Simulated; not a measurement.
Reactions of C5H9AlO2 (`[CH3][Al-]1([CH3])[O]C=CC=[O+]1`).

Gas-phase electronic energies from the program, PBE0-D4/def2-TZVP geometries. CCSD(T)/CBS is the MP2 limit (def2-TZVPP, def2-QZVPP) plus CCSD(T) − MP2 in def2-TZVPP, frozen cores. Double bonds are as drawn, so ΔE can hold a change between cis and trans. DFT in def2-TZVPP. def2 core potentials past Kr. For In, Se outer-core shells are correlated without core-valence functions, which leaves a few kJ/mol of doubt a bond. Scalar relativity is left out up to krypton. One conformer a species, not always the lowest.

```csv
reaction,r2SCAN-D4 (kcal/mol),CCSD(T)/CBS(def2) (kcal/mol)
`[CH3][Al-]1([CH3])[O]C=CC=[O+]1` + H₂Se → `[CH3][Al]([CH3])[SeH]` + `O=C/C=C\O`,30.3,29.7
`[CH3][Al-]1([CH3])[O]C=CC=[O+]1` + CH₃NH₂ → `CN/C=C/C=O` + `[CH3][Al]([CH3])[OH]`,25.1,24.3
`[CH3][Al-]1([CH3])[O]C=CC=[O+]1` + `C=[CH][In]([F])[Cl]` → `C=[CH][Al]([CH3])[CH3]` + `[F][In-]1([Cl])[O]C=CC=[O+]1`,30.1,27.2
`[CH3][Al-]1([CH3])[O]C=CC=[O+]1` + `OB(O)Cl` → `O[B-]1(Cl)OC=CC=[O+]1` + `[CH3][Al]([CH3])[OH]`,29.2,28.2
```

Largest T1 diagnostic: 0.018, for `O=C/C=C\O`.

Wall-clock times of runs on species here: PBE0-D4/def2-TZVP vibrational analysis (11 runs), 4.5 s to 4.7 min each. They ran on 2 to 8 threads of various AMD EPYC and Arm Neoverse processors (where recorded), plus one NVIDIA H100 GPU for one of the runs. Some shared hosts and GPUs; development build.
